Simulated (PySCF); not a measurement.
The vertical singlet excitations below were computed for one of the candidates. Theory: TDDFT wB97X-D/def2-SVPD, vertical, gas phase, core orbitals frozen in the response in PySCF. Geometries: PBE0-D3(BJ)/def2-SVP, one conformer each.

```csv
state,E (eV),f
S1,6.20,0.0027
S2,6.59,0.0003
S3,7.42,0.436
S4,7.66,0.038
S5,8.14,0.0006
S6,8.26,0.028
S7,8.38,0.0030
S8,8.40,0.0053
S9,8.84,0.0007
S10,8.87,0.074
```

Task: Which candidate is it? All have the formula C3H11B2N.
A. `BCB(C)NC`
B. `N(C)(BCB)C`
C. `CC(BNB)C`
D. `CBCBNC`

Result: C. Its S1, at 6.20 eV, is the highest among the candidates; the nearest of the others has S1 at 5.92 eV. S1 is HOMO→LUMO (83%). Löwdin shares by element: HOMO carbon 43%, boron 23% or more (atoms not listed hold the other 34%); LUMO boron 58%, nitrogen 15%, hydrogen 7% or more (atoms not listed hold the other 20%). At the same level the other candidates give, for their lowest levels:
- `CBCBNC`: 5.92 eV (f 0.060); 6.23 eV (f 0.027); 6.81 eV (f 0.041); 7.21 eV (f 0.024); 7.36 eV (f 0.118); T1 5.23 eV; HOMO -9.46, LUMO 1.08 eV
- `BCBN(C)C`: 5.61 eV (f 0.117); 5.87 eV (f 0.002); 6.26 eV (f 0.048); 7.13 eV (f 0.015); 7.15 eV (f 0.079); T1 4.73 eV; HOMO -9.22, LUMO 0.63 eV
- `BCB(C)NC`: 5.83 eV (f 0.058); 5.92 eV (f 0.002); 6.46 eV (f 0.043); 7.09 eV (f 0.009); 7.25 eV (f 0.050); T1 5.13 eV; HOMO -9.47, LUMO 0.78 eV

The values belong to the conformer `[BH2:1][NH:2][BH:3][CH:4]([CH3:5])[CH3:6]`: B1–N2–B3–C4 179°, N2–B3–C4–C5 125°.
Triplets come from the Tamm–Dancoff approximation.

Run times: 4 timed runs behind this (TDDFT wB97X-D/def2-SVPD; inputs of 17 atoms) took 1.7 to 6.8 min of wall time each, on one thread of various Arm Neoverse processors. The hosts were shared with other jobs.
